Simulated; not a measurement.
Gas-phase electronic energies from the program, PBE0-D4/def2-TZVP geometries. CCSD(T)/CBS is the MP2 limit (def2-TZVPP, def2-QZVPP) plus CCSD(T) − MP2 in def2-TZVPP, frozen cores. Functionals use def2-TZVPP. Scalar relativity is left out up to krypton. One conformer a species, not always the lowest.

Consider the cleavage of the Si–B bond: `[F][Zn][BH][SiH3]` + `NC(O)O` → `NC(O)O[SiH3]` + `[BH2][Zn][F]`.

Task: Is it downhill or uphill in electronic energy at CCSD(T)/CBS, and by how much? (Best estimate.)

Result: Computed: Downhill: ΔE = -21.5 kcal/mol.

Task: What do these levels give: PBE-D4, ωB97M-V, PBE, r2SCAN, HF/def2-TZVPP, SCS-MP2/def2-TZVPP? (An estimate is asked.)

Result: The calculation gave: PBE-D4 -16.2, ωB97M-V -22.5, PBE -15.7, r2SCAN -20.0, HF/def2-TZVPP -26.9, SCS-MP2/def2-TZVPP -24.5 kcal/mol.

Largest T1 diagnostic among the species: 0.016.

The D4 term adds −0.7 kcal/mol with B3LYP and −0.4 kcal/mol with PBE0; it sums over pairs of atoms, weighted by their polarisabilities, and B3LYP, whose exchange is more repulsive, gets the larger term. In def2-TZVPP, CCSD(T) changes the Hartree–Fock value by +5.3 kcal/mol (the triples alone add +0.6 kcal/mol) and MP2 by +3.3 kcal/mol.

B3LYP here is the variant with VWN-RPA as its local correlation; programs differ in this.

Wall times of runs on species here (5 to 12 atoms): PBE-D4/def2-TZVPP single point (4 runs), 1.5 to 3.9 s each; B97M-V/def2-TZVPP single point (3 runs), 4.9 to 13 s each; PBE0-D4/def2-TZVP relaxation (4 runs), 10 to 39 s each; CCSD(T)/def2-TZVPP single point (2 runs), 67 s to 2.8 min each. They ran on 2 to 4 threads of Arm Neoverse N1 or Arm Neoverse V2. The hosts were shared with other jobs. The program was a development build.
